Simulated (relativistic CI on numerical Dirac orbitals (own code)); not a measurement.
**Fl78+: computed level list**

These numbers are calculated, not measured: Dirac-Coulomb-Breit CI, KLI orbitals optimised for each configuration, QED by a radiative potential, unscaled Slater integrals (own radial code, finite nucleus).

Configurations in the expansion (outside the closed core [Ar] 3d10): 4s2 4p6, 4s2 4p5 4d, 4s2 4p5 4f, 4s 4p6 4d, 4s 4p6 4f, 4s2 4p5 5s, 4p6 4d2, 4p5 4d3, 4p5 4d2 4f, 4p5 4d2 5s, 4p6 4f2, 4p5 4d 4f2, 4p5 4f3, 4p5 4f2 5s. Double excitations out of closed p, d and f shells are left out; levels of such configurations are missing from the list, as are those of other unlisted configurations, and high levels can miss mixing partners.

```tsv
No.	Configuration	Term	J	E (eV)	%	Next component (%)
1	4s2 4p6	1S	0	0.00	100	
2	4s2 4p5 4d	3P°	0	299.71	100	
3	4s2 4p5 4d	3P°	1	311.50	61	36 3D°
4	4s2 4p5 4d	3F°	3	313.38	54	39 1F°
5	4s2 4p5 4d	3D°	2	316.34	53	19 1D°
6	4s2 4p5 4d	3F°	4	486.94	100	
7	4s2 4p5 4d	1D°	2	491.70	47	42 3P°
8	4s2 4p5 4d	3D°	3	501.29	71	27 1F°
9	4s2 4p5 4d	1P°	1	534.00	59	24 3P°
10	4s2 4p5 4f	3D	1	844.04	100	
11	4s2 4p5 4f	3G	4	853.32	54	42 1G
12	4s2 4p5 4f	3D	2	855.20	51	45 3F
13	4s2 4p5 4f	3F	3	859.80	51	23 3G
14	4s2 4p5 4f	3G	5	907.29	100	
15	4s2 4p5 4f	1F	3	913.54	44	41 3D
16	4s2 4p5 4f	3F	4	919.92	71	24 1G
17	4s2 4p5 4f	1D	2	920.24	62	27 3D
18	4s2 4p5 4d	3F°	2	1345.51	74	20 1D°
19	4s2 4p5 4d	3D°	1	1379.67	48	37 1P°
20	4s2 4p5 4d	3P°	2	1527.64	47	36 3D°
21	4s2 4p5 4d	3F°	3	1532.15	44	34 1F°
22	4s 4p6 4d	3D	1	1594.75	100	
23	4s 4p6 4d	3D	2	1601.84	65	34 1D
24	4s 4p6 4d	3D	3	1772.83	99	
25	4s 4p6 4d	1D	2	1787.93	65	34 3D
26	4s2 4p5 4f	3G	3	1887.69	73	19 1F
27	4s2 4p5 4f	3F	2	1901.24	44	34 1D
28	4s2 4p5 4f	3D	3	1948.61	53	30 3F
29	4s2 4p5 4f	3G	4	1949.67	41	33 1G
30	4s2 4p5 5s	3P°	2	2001.40	100
```

Energies count from the lowest computed level; ° marks odd parity.

The mean weight of the leading LS term, summed over parents, in these 30 levels is 68 %, and that of the leading jj configuration (from the same eigenvectors) 100 %, so jj coupling describes them better and the LS labels are nominal.

At this charge energies of transitions that change n are usually good to better than 1 %, and those within a shell (Δn = 0) to a few per cent.

LS names give the leading component of a level, which can be under half, so a name can repeat, a term be missing and a line seem to break the LS rules.

The calculation behind this took 1.6 s of wall time on one thread of Intel Xeon Platinum 8488C (Sapphire Rapids). The host was shared, so the time is rough.
